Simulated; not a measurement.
Computed with an electronic-structure code.

`C[Se][Hf]([OH])([OH])[OH]`. Charge 0, multiplicity 1. Hf takes the def2 core potential. The geometry is a stationary point of PBE0-D4/def2-TZVP. It is one conformer, not always the lowest.

```xyz
12

C     1.946   -0.379   -1.249
Se    0.982    1.331   -1.073
Hf   -0.856    0.394    0.507
O    -1.808   -0.990   -0.437
O     0.010   -0.387    2.036
O    -1.976    1.889    0.939
H     1.287   -1.153   -1.636
H     2.755   -0.211   -1.958
H     2.363   -0.679   -0.290
H    -2.508   -1.321   -0.990
H     0.237   -1.037    2.692
H    -2.432    2.543    1.460
```

Problem. What is the dipole moment at r2SCAN/def2-TZVPP? (An estimate is asked.)

Solution. The calculation gave: 3.25 D, with components (-1.89, -1.94, 1.80) D in this frame, pointing from negative to positive charge.

Problem. And with PBE, B3LYP, ωB97M-V? (Estimate.)

Solution. The calculation gave: PBE 3.13 D, B3LYP 3.19 D, ωB97M-V 3.38 D.

Problem. Give the Mulliken charges with r2SCAN, B3LYP, PBE in def2-TZVPP. (Best estimate.)

Solution. The calculation gave: 
```tsv
atom	r2SCAN	B3LYP	PBE
C1	-0.25	-0.38	-0.37
Se2	-0.26	-0.23	-0.22
Hf3	1.03	0.98	0.79
O4	-0.47	-0.44	-0.38
O5	-0.47	-0.44	-0.38
O6	-0.46	-0.42	-0.37
H7	0.10	0.13	0.14
H8	0.10	0.13	0.13
H9	0.10	0.13	0.13
H10	0.19	0.18	0.18
H11	0.19	0.18	0.18
H12	0.19	0.18	0.18
```

B3LYP here is the variant with VWN-RPA as its local correlation; programs differ in this.

Wall-clock times of runs on this molecule (12 atoms): PBE0-D4/def2-TZVPP single point, 11 s; B97M-V/def2-TZVPP single point, 12 s; wB97M-V/def2-TZVPP single point, 16 s; PBE0-D4/def2-TZVP relaxation, 51 s; PBE0-D4/def2-TZVP vibrational analysis, 1.9 min. They ran on one NVIDIA H100 GPU, with 2 threads of AMD EPYC 7R13. The hosts and some GPUs were shared with other jobs. The program was a development build.
